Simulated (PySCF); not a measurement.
# N 1s core levels and what the atom is bonded to

Gas-phase molecules, one conformer each, relaxed by PBE0-D3(BJ)/def2-SVP with no frequency check. Core levels by delta-SCF with SCAN, pcX-2 on the ionised atom and pcseg-1 elsewhere, spin-free X2C; energies from the vacuum level.

```
              structure (SMILES)       N bonded to  mean electronegativity of these (Pauling)  N 1s (eV)
                   C[NH][Mg][OH]  1 C + 1 Mg + 1 H                                       2.02     403.03
                OB1N[Si](O)(O)N1  1 B + 1 Si + 1 H                                       2.05     404.09
NB(N)[NH][Ge]([NH2])([NH2])[NH2]  1 B + 1 Ge + 1 H                                       2.08     403.30
             C[NH][Ga]([OH])[OH]  1 C + 1 Ga + 1 H                                       2.19     404.40
                 OC(O)(O)N[SiH3]  1 C + 1 Si + 1 H                                       2.22     404.80
           C[N](C)[Ga]([OH])[OH]        2 C + 1 Ga                                       2.30          ?
                    COC(N)OB(O)O         1 C + 2 H                                       2.32     405.25
                  OB(O)ON1BNBNB1         2 B + 1 O                                       2.51     406.21
```

Task: Fit a straight line to the complete rows and predict the core level of N in C[N](C)[Ga]([OH])[OH], bonded to 2 C + 1 Ga.

Result: E = 391.067 + 6.083·χ (7 points, rms 0.31 eV, correlation 0.954). At 2.30 this gives 405.06 eV; the calculation itself gave 404.26 eV, so the fit is off by 0.80.

For scale, for C[N](C)[Ga]([OH])[OH]: run time: 89 s on 1 thread of Arm Neoverse N1 (aarch64), shared host, peak memory 0.62 GiB, launched as `OMP_NUM_THREADS=1 python cluster_run.py task.json out`.
